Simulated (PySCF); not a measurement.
# Property card for `CN[SiH2][SiH2]P`

Compound: CH₁₀NPSi₂.
Atom-mapped SMILES: `[CH3:1][NH:2][SiH2:3][SiH2:4][PH2:5]` (hydrogens: H6, H7, H8 on C1; H9 on N2; H10, H11 on Si3; H12, H13 on Si4; H14, H15 on P5)

GFN2-xTB geometry:

- Point group of the GFN2-xTB geometry: C1
- Rotational constants A, B, C of the GFN2-xTB geometry: 8.121, 0.846, 0.789 GHz

From PBE0/def2-SVPD ground state and vertical TDDFT (core frozen in the response) (PySCF):

* Dipole moment: 1.90 D
* HOMO energy: -6.84 eV
* LUMO energy: -0.48 eV
* HOMO–LUMO gap: 6.36 eV
* Lowest singlet excitation: 5.10 eV (243 nm, f = 0.002)
* Strongest line among the 8 lowest singlet transitions: S2 at 5.75 eV (216 nm, f = 0.037)
* Lowest triplet excitation (Tamm–Dancoff): 4.86 eV
* Static isotropic polarisability: 106.4 au
* Electronic spatial extent ⟨r²⟩ about the centre of nuclear charge: 1450 bohr²

Monoisotopic mass (most abundant isotopes): 123.0089 u.

The 8 singlets span 5.10 to 6.57 eV, and their oscillator strengths add up to 0.09. The largest Löwdin shares of the HOMO are 0.56 on N2, 0.11 on C1, 0.11 on Si3 and 0.06 on H11. The rotational constants make it an asymmetric top with κ = (2B − A − C)/(A − C) = -0.98, nearer the prolate limit (−1). The largest Löwdin shares of the LUMO are 0.24 on Si3, 0.23 on Si4, 0.11 on P5 and 0.07 on H13. The dipole equals about 6.3 × 10⁻³⁰ C·m (1 D = 3.33564 × 10⁻³⁰ C·m). S1 lies 1.26 eV below the HOMO–LUMO gap; its leading configuration is HOMO→LUMO, weight 0.97.

The structure is a single GFN2-xTB conformer in the gas phase; no vibrational or solvent corrections.

Conformer computed: `[CH3:1][NH:2][SiH2:3][SiH2:4][PH2:5]`: C1–N2–Si3–Si4 -178°, N2–Si3–Si4–P5 171°, H–P5–Si4–Si3 69°, H–P5–Si4–Si3 162°.

The TDDFT PBE0/def2-SVPD run behind this (15 atoms in its input) took 18 s on one thread (processor not recorded).
